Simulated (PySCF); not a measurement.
# NQR parameters of SMILES [NH3+][InH2-][F], FH5InN

Mapped SMILES: `[NH3+:1][InH2-:2][F:3]`. Each H is labelled by its parent atom.

[PySCF 2.14 with density-fitted X2C routines: field gradients with picture change; PBE0/pcJ-1 (dyall-v2z on In), spin–orbit X2C-1e with SNSO screening, isolated molecule, finite nuclei, structure from PBE0-D3(BJ)/def2-SVP]

Quadrupole moments (barn): 115In 0.77, 14N 0.02044.

**Question.** Give Vzz, the asymmetry η and eQq/h.

**Answer.** 
```tsv
nucleus	atoms	Vzz (au)	η	eQq/h (MHz)
115In	In2	-4.076	1.00	-737.4
14N	N1	-0.653	0.18	-3.14
```

**Question.** What do the heavy atoms' gradients become without picture change, and without relativity?

**Answer.** 
| atoms | with picture change | without | non-relativistic |
| --- | --- | --- | --- |
| In2 | -4.076 | -4.502 | 3.728 |

Vzz in au. Without picture change the untransformed operator acts on decoupled orbitals, whose amplitude near the nucleus is too large.

Time and hardware: of two timed runs behind this (PBE0/pcJ-1 In:dyall-v2z NMR shielding; inputs of 8 atoms), the shorter needed 25 s of wall time and the longer 77 s, on one thread of Intel Xeon Platinum 8488C. The hosts were shared with other jobs, which can slow a run.
